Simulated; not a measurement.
Computed with an electronic-structure code on PBE0-D4/def2-TZVP structures; ΔE is electronic, products minus reactants. CCSD(T)/CBS is the MP2 limit (def2-TZVPP, def2-QZVPP) plus CCSD(T) − MP2 in def2-TZVPP, frozen cores. Double bonds are as drawn, so ΔE can hold a change between cis and trans. DFT in def2-TZVPP. B3LYP here is the variant with VWN-RPA as its local correlation; programs differ in this. One conformer a species, not always the lowest.

Consider the formal exchange of groups at the Al–S bond: `[SH][Al]1[SiH2]C[SiH2]1` + `C/C(F)=C\O` → `[F][Al]1[SiH2]C[SiH2]1` + `C/C(S)=C/O`.

```json
{"level": "B3LYP-D4", "ΔE (kJ/mol)": "-106.9", "difference from CCSD(T)/CBS": "7.8"}
{"level": "B2PLYP", "ΔE (kJ/mol)": "-110.5", "difference from CCSD(T)/CBS": "4.2"}
{"level": "PBE", "ΔE (kJ/mol)": "-95.8", "difference from CCSD(T)/CBS": "18.9"}
{"level": "r2SCAN", "ΔE (kJ/mol)": "-101.2", "difference from CCSD(T)/CBS": "13.5"}
{"level": "PBE0", "ΔE (kJ/mol)": "-96.2", "difference from CCSD(T)/CBS": "18.5"}
{"level": "MP2/def2-TZVPP", "ΔE (kJ/mol)": "-122.2", "difference from CCSD(T)/CBS": "-7.5"}
{"level": "SCS-MP2/def2-TZVPP", "ΔE (kJ/mol)": "-117.6", "difference from CCSD(T)/CBS": "-2.9"}
{"level": "CCSD(T)/def2-TZVPP", "ΔE (kJ/mol)": "-108.0", "difference from CCSD(T)/CBS": "6.7"}
{"level": "SCS-MP2/def2-QZVPP", "ΔE (kJ/mol)": "-122.4", "difference from CCSD(T)/CBS": "-7.7"}
{"level": "MP2/CBS(def2)", "ΔE (kJ/mol)": "-128.9", "difference from CCSD(T)/CBS": "-14.2"}
{"level": "CCSD(T)/CBS", "ΔE (kJ/mol)": "-114.7", "difference from CCSD(T)/CBS": "0"}
```

Largest T1 diagnostic among the species: 0.014.

The D4 term adds −3.6 kJ/mol with B3LYP and −1.6 kJ/mol with PBE0; it sums over pairs of atoms, weighted by their polarisabilities, and B3LYP, whose exchange is more repulsive, gets the larger term. In def2-TZVPP, CCSD(T) changes the Hartree–Fock value by −11.3 kJ/mol (the triples alone add −0.6 kJ/mol) and MP2 changes it by −25.5 kJ/mol.

CCSD(T)/CBS has its own doubt, a few kJ/mol and more with outer-core shells, so smaller differences from it don't rank the levels.

Wall times of runs on species here (10 to 12 atoms): PBE0-D4/def2-TZVPP single point (4 runs), 1.5 to 4.1 s each; B3LYP-D4/def2-TZVPP single point (4 runs), 2.3 to 6.5 s each; MP2/def2-QZVPP single point (4 runs), 12 to 28 s each; PBE0-D4/def2-TZVP relaxation (4 runs), 12 s to 1.7 min each; CCSD(T)/def2-TZVPP single point (4 runs), 76 s to 2.9 min each. They ran on 4 threads of Arm Neoverse V1 or Arm Neoverse V2. The hosts were shared with other jobs. The program was a development build.
